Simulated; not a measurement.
Question: Coulomb parameter of the 3d shell of the cobalt ion Co+ in the model configuration [Ar] 3d6 4p2, as a second difference U = [E(n + 0.5) + E(n - 0.5) - 2 E(n)] / (0.5)^2 with all orbitals relaxed. "Bare": the charge of the atom changes with n. "Screened": the 4p shell takes up the change at fixed total charge, which measures U(3d,3d) + U(4p,4p) - 2 U(3d,4p). Method: scalar-relativistic Kohn-Sham, r2SCAN, spin-unpolarised, spherical densities, finite nucleus; meta-GGA in the generalised Kohn-Sham scheme; Fermi nuclear charge, rms radius 3.7875 fm; computed with a radial shooting solver on a logarithmic mesh with Libxc functionals. Estimate both.

Answer: U(bare) = 15.998 eV, U(screened by 4p) = 5.825 eV, against the Slater integral F0(3d,3d) = 26.293 eV with frozen orbitals.

Run times: 5 timed runs behind this took 0.06 to 0.07 s of wall time each (median 0.07 s), on one thread (processor not recorded).
